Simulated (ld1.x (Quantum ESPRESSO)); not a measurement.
## Logarithmic derivatives: Sn (Z = 50), ultrasoft

```
Element                 : tin (Sn)
Generator               : ld1.x (Quantum ESPRESSO) 7.5
Type                    : ultrasoft
Functional              : LDA (PZ)
Relativity              : scalar-relativistic
Frozen core             : [Kr]
Valence charge          : 14
Reference configuration : 4d10 5s2 5p1.5 (charge +0.5)
Partial waves           : 5s (bound): rcut 1.65, rcutus 2.00 bohr; 5s channel at -0.35 Ry: rcut 1.65, rcutus 2.00 bohr; 5p (bound): rcut 1.80, rcutus 2.35 bohr; 5p channel at 1.5 Ry: rcut 1.80, rcutus 2.35 bohr; 4d (bound): rcut 1.30, rcutus 1.60 bohr; 4d channel at 0.05 Ry: rcut 1.30, rcutus 1.60 bohr
Local potential         : all-electron potential smoothed inside 2.00 bohr (lloc = -1)
Core correction         : Bessel-smoothed model core, default radius (core density twice the valence density)
Augmentation charge     : PSQ, radius 1.35 bohr
```

The phase is arctan(r·u′/u) with u = r·R(r), unwrapped; energies in Ry, scanned from -4 to 5 Ry. A pole is an energy at which the radial function vanishes at the test radius. The pseudo phase is shifted by a multiple of π to meet the all-electron one at the reference energy, and phase errors are pseudo minus all-electron; the curves can meet again beyond the range given. Levels narrower than the energy grid can be missing from the lists of poles.

| channel | radius (bohr) | reference energy (Ry) | poles, all-electron | poles, pseudo | unbroken range about the reference energy with phases within 0.05 rad | phase error 1 Ry above the reference energy (rad) |
| --- | --- | --- | --- | --- | --- | --- |
| s | 2.54 | -1.05 | 0.50 | 0.50, 2.41 | below 2.2 | -0.000 |
| p | 2.54 | -0.52 | 1.83 | 1.83 | below 4.6 | -0.000 |
| d | 2.54 | -2.18 | -2.09, 4.21 | -2.09, 4.22 | the whole range | +0.000 |

Phases in the d channel:

| E (Ry) | all-electron | pseudo |
| --- | --- | --- |
| -4.00 | 1.357 | 1.357 |
| -3.76 | 1.348 | 1.348 |
| -3.52 | 1.337 | 1.337 |
| -3.28 | 1.322 | 1.322 |
| -3.04 | 1.303 | 1.303 |
| -2.80 | 1.271 | 1.271 |
| -2.56 | 1.203 | 1.203 |
| -2.32 | 0.768 | 0.768 |
| -2.08 | -1.589 | -1.589 |
| -1.84 | -1.738 | -1.738 |
| -1.60 | -1.790 | -1.790 |
| -1.36 | -1.825 | -1.825 |
| -1.12 | -1.856 | -1.856 |
| -0.88 | -1.888 | -1.888 |
| -0.64 | -1.925 | -1.925 |
| -0.40 | -1.969 | -1.969 |
| -0.16 | -2.025 | -2.025 |
| 0.08 | -2.101 | -2.101 |
| 0.32 | -2.208 | -2.208 |
| 0.56 | -2.370 | -2.370 |
| 0.80 | -2.628 | -2.628 |
| 1.04 | -3.023 | -3.023 |
| 1.28 | -3.500 | -3.500 |
| 1.52 | -3.890 | -3.890 |
| 1.76 | -4.143 | -4.143 |
| 2.00 | -4.302 | -4.302 |
| 2.24 | -4.407 | -4.407 |
| 2.48 | -4.482 | -4.482 |
| 2.72 | -4.537 | -4.537 |
| 2.96 | -4.580 | -4.579 |
| 3.20 | -4.614 | -4.614 |
| 3.44 | -4.643 | -4.642 |
| 3.68 | -4.667 | -4.667 |
| 3.92 | -4.689 | -4.689 |
| 4.16 | -4.708 | -4.708 |
| 4.40 | -4.726 | -4.726 |
| 4.64 | -4.744 | -4.743 |
| 4.88 | -4.760 | -4.760 |

Run time: the calculation behind this took 2.2 s on one thread (processor not recorded).
